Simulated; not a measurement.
Input (r2SCANh/def2-TZVPD):

Input:
```yaml
crystal:
  periodic: [false, false, false]
  atoms:
    - {symbol: N, position_ang: [-0.00000000, -0.00000000, -1.25788698]}
    - {symbol: C, position_ang: [-0.00000000, -0.00000000, -0.07148933]}
    - {symbol: O, position_ang: [0.00000000, 0.00000000, 1.15426811]}
basis:
  gaussian:
    orbitals: def2-TZVPD
hamiltonian:
  xc: {name: r2SCANh}
total_charge: -1
output: {forces: true}
```

End of the output:

```
integrals: 0.02 GiB planned
537 factors; their error is unknown
mean field: 0.30 GiB planned
mean field evaluation 1: about -4571.3446 eV, gradient 3.8e1 eV
mean field evaluation 2: about -4553.9539 eV, gradient 9.5e1 eV
mean field evaluation 4: about -4574.2104 eV, gradient 5.3e0 eV
mean field evaluation 8: about -4574.2638 eV, gradient 2.1e-1 eV
mean field evaluation 16: about -4574.2639 eV, gradient 1.9e-5 eV
mean field -4574.26385302 eV, -168.1010960510 hartree, gradient 1.9e-5 eV, S^2 0.000000; 0 other end points of the search recorded, 0 dependent functions left out
the calculation of the forces begins
reference -4574.26386487 eV, -168.1010964864 hartree; 11, 11 occupied and 103, 103 virtual orbitals, 537 factors
Total energy: -4574.26386487 eV, -168.1010964864 hartree
Atom 0 at    -0.000000    -0.000000    -1.257887 Å, force    -0.000000     0.000000     0.006162 eV/Å
Atom 1 at    -0.000000    -0.000000    -0.071489 Å, force     0.000000    -0.000000     0.322926 eV/Å
Atom 2 at     0.000000     0.000000     1.154268 Å, force    -0.000000    -0.000000    -0.329087 eV/Å
Dipole moment:    -0.000000     0.000000     0.346111 e Å
```

It need not be the lowest isomer of its formula. Whether it binds its extra electron was not tested at this geometry.
